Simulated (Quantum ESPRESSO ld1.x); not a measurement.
The run below uses ld1.x (Quantum ESPRESSO 7.5).

```
 &input
    atom='Np',
    iswitch=1,
    rel=2,
    dft='PZ',
    config='[Ar] 3d10 4s2 4p4',
    rel_dist='average',
    verbosity='high',
    lsmall=.true.,
    prefix='ld1',
    max_out_wfc=37,
    file_charge='ld1.rho',
 /
```

Output (excerpt):

```
     Program LD1 v.7.5 starts

     --------------------------- All-electron run ----------------------------

     dirac relativistic calculation

     atomic number is 93.00
     dft =PZ   lsd =0 sic =0 latt =0  beta=0.20 tr2=1.0E-14
     Exchange-correlation= PZ
                           (   1   1   0   0   0   0   0)
     mesh =2143 r(mesh) =  99.82319 a.u. xmin = -8.00 dx = 0.00800
     1 Ry =  13.60569312 eV, c = 137.03599908

     n l j   nl                  e(Ry)          e(Ha)          e(eV)
     Spin orbit split results
     1 0 0.5 1S 1( 2.00)   -8991.813230440   -4495.906615220-122339.8514326
     2 0 0.5 2S 1( 2.00)   -1892.065887227    -946.032943614 -25742.8678301
     2 1 0.5 2P 1( 2.00)   -1834.937340703    -917.468670351 -24965.5943575
     2 1 1.5 2P 1( 4.00)   -1537.289832439    -768.644916219 -20915.8937013
     3 0 0.5 3S 1( 2.00)    -657.082283555    -328.541141777  -8940.0599066
     3 1 0.5 3P 1( 2.00)    -632.030525416    -316.015262708  -8599.2133732
     3 1 1.5 3P 1( 4.00)    -560.596915045    -280.298457522  -7627.3095918
     3 2 1.5 3D 1( 4.00)    -522.563478064    -261.281739032  -7109.8383198
     3 2 2.5 3D 1( 6.00)    -507.931567497    -253.965783748  -6910.7610348
     4 0 0.5 4S 1( 2.00)    -317.882357248    -158.941178624  -4325.0098019
     4 1 0.5 4P 1( 1.33)    -306.808762604    -153.404381302  -4174.3458714
     4 1 1.5 4P 1( 2.67)    -282.249861443    -141.124930721  -3840.2049988
     Averaged results
     1 0     1S 1( 2.00)   -8991.813230440   -4495.906615220-122339.8514326
     2 0     2S 1( 2.00)   -1892.065887227    -946.032943614 -25742.8678301
     2 1     2P 1( 6.00)   -1636.505668527    -818.252834263 -22265.7939200
     3 0     3S 1( 2.00)    -657.082283555    -328.541141777  -8940.0599066
     3 1     3P 1( 6.00)    -584.408118502    -292.204059251  -7951.2775189
     3 2     3D 1(10.00)    -513.784331724    -256.892165862  -6990.3919488
     4 0     4S 1( 2.00)    -317.882357248    -158.941178624  -4325.0098019
     4 1     4P 1( 4.00)    -290.436161830    -145.218080915  -3951.5852897

     final scf error:  3.1E-16 reached in  19 iterations

     Etot =  -52022.525959 Ry,  -26011.262980 Ha, -707802.523684 eV

     Ekin =   65444.735676 Ry,   32722.367838 Ha,  890420.990122 eV
     Encl = -125699.475245 Ry,  -62849.737623 Ha,-1710228.485907 eV
     Eh   =    8900.007540 Ry,    4450.003770 Ha,  121090.771383 eV
     Exc  =    -667.793930 Ry,    -333.896965 Ha,   -9085.799282 eV

     normalization and overlap integrals

     s(1S/1S) =  1.000000  <r> =   0.0134  <r2> =    0.0003  r(max) =   0.0079
     LC norm =  0.86914057 + SC norm =  0.13085943 =  1.00000000
     s(2S/2S) =  1.000000  <r> =   0.0555  <r2> =    0.0037  r(max) =   0.0476
     LC norm =  0.96902759 + SC norm =  0.03097241 =  1.00000000
     s(2P/2P) =  1.000000  <r> =   0.0449  <r2> =    0.0026  r(max) =   0.0346
     LC norm =  0.96892957 + SC norm =  0.03107043 =  1.00000000
     s(2P/2P) =  1.000000  <r> =   0.0552  <r2> =    0.0037  r(max) =   0.0429
     LC norm =  0.97382489 + SC norm =  0.02617511 =  1.00000000
     s(3S/3S) =  1.000000  <r> =   0.1426  <r2> =    0.0234  r(max) =   0.1336
     LC norm =  0.98902441 + SC norm =  0.01097559 =  1.00000000
     s(3P/3P) =  1.000000  <r> =   0.1337  <r2> =    0.0209  r(max) =   0.1234
     LC norm =  0.98908836 + SC norm =  0.01091164 =  1.00000000
     s(3P/3P) =  1.000000  <r> =   0.1511  <r2> =    0.0265  r(max) =   0.1413
     LC norm =  0.99046581 + SC norm =  0.00953419 =  1.00000000
     s(3D/3D) =  1.000000  <r> =   0.1299  <r2> =    0.0197  r(max) =   0.1085
     LC norm =  0.99063084 + SC norm =  0.00936916 =  1.00000000
     s(3D/3D) =  1.000000  <r> =   0.1350  <r2> =    0.0211  r(max) =   0.1130
     LC norm =  0.99097118 + SC norm =  0.00902882 =  1.00000000
     s(4S/4S) =  1.000000  <r> =   0.2839  <r2> =    0.0910  r(max) =   0.2812
     LC norm =  0.99501452 + SC norm =  0.00498548 =  1.00000000
     s(4P/4P) =  1.000000  <r> =   0.2786  <r2> =    0.0883  r(max) =   0.2768
     LC norm =  0.99509357 + SC norm =  0.00490643 =  1.00000000
     s(4P/4P) =  1.000000  <r> =   0.3034  <r2> =    0.1045  r(max) =   0.3022
     LC norm =  0.99553949 + SC norm =  0.00446051 =  1.00000000

     LC charge = 33.30752668 + SC charge =  0.69247332 = 34.00000000

     ------------------------ End of All-electron run ------------------------
```

Run on one thread of a shared host, so times are rough (Intel(R) Xeon(R) Processor @ 2.60GHz): 0.62 s of CPU time, 0.94 s wall, 19 iterations on 2143 mesh points.
